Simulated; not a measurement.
All-electron atom: the nobelium ion No10+ in [Rn] 5f6. All-electron calculation, Dirac Kohn-Sham, exchange-only PBE, spin-unpolarised, spherical densities, finite nucleus; open shells fill j = l - 1/2 first; Fermi nuclear charge, rms radius 5.9 fm (estimated from 0.836 A^(1/3) + 0.57 fm). Program: a radial shooting solver on a logarithmic mesh with Libxc functionals.

Spin-orbit splittings of the eigenvalues, e(l+1/2) - e(l-1/2), with zeta = 2 splitting/(2l+1) and mean radii in bohr:

shell,occ.,splitting (eV),zeta (eV),<r> j=l-1/2,<r> j=l+1/2
2p,6,6485,4324,0.03805,0.04974
3p,6,1534,1023,0.1169,0.1377
3d,10,289.9,116.0,0.1180,0.1240
4p,6,420.7,280.5,0.2664,0.3059
4d,10,73.83,29.53,0.2989,0.3100
4f,14,20.79,5.941,0.2916,0.2969
5p,6,113.2,75.44,0.5572,0.6352
5d,10,17.29,6.914,0.6823,0.7064
5f,6,3.363,0.9608,0.8437,0.8580
6p,6,26.98,17.98,1.160,1.315
6d,0,3.619,1.448,1.521,1.565

Run time: the calculation behind this took 0.2 s (wall time) on one thread (processor not recorded).
